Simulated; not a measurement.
Results of a calculation; reference values are marked as such.
Initial-state core-level shifts of the nobelium ion No3+ when its valence configuration changes from [Rn] 5f13. Level of theory: scalar-relativistic Kohn-Sham, r2SCAN, spin-polarised, spherical densities, finite nucleus; open shells are filled with parallel spins first (spin-orbit coupling, left out, can overturn this in heavy ions); meta-GGA in the generalised Kohn-Sham scheme; Fermi nuclear charge, rms radius 5.9 fm (estimated from 0.836 A^(1/3) + 0.57 fm) (a radial shooting solver on a logarithmic mesh with Libxc functionals). Shifts are changes of the shell-averaged eigenvalues in eV (positive: less bound); the change of the density at the nucleus, which sets a Mossbauer isomer shift, is in e/bohr^3, on a base of 1.636e+07.

| valence | 1s | 2s | 4f | 5d | density at nucleus |
|---|---|---|---|---|---|
| 5f12.5 7s0.5 | -4.183 | -4.358 | -4.515 | -4.196 | +457 |
| 5f12 7p1 | -10.176 | -10.518 | -10.828 | -10.147 | +259 |
| 5f11 7s2 | -17.450 | -18.221 | -18.857 | -17.298 | +2073 |
| 5f11 6d1 7p1 | -16.794 | -17.453 | -18.153 | -16.577 | +503 |
| 5f12 7s1 | -8.441 | -8.802 | -9.118 | -8.438 | +952 |
| 5f11 6d2 | -12.822 | -13.412 | -14.170 | -12.587 | +466 |
| 5f12.5 6d0.5 | -3.158 | -3.294 | -3.474 | -3.138 | +111 |
| 5f12 6d0.5 7s0.5 | -7.407 | -7.728 | -8.069 | -7.373 | +590 |
| 5f11.5 7s1 7p0.5 | -13.669 | -14.221 | -14.696 | -13.600 | +1107 |

Run times: 10 timed runs behind this took 0.29 to 0.32 s of wall time each (median 0.31 s), on one thread (processor not recorded).
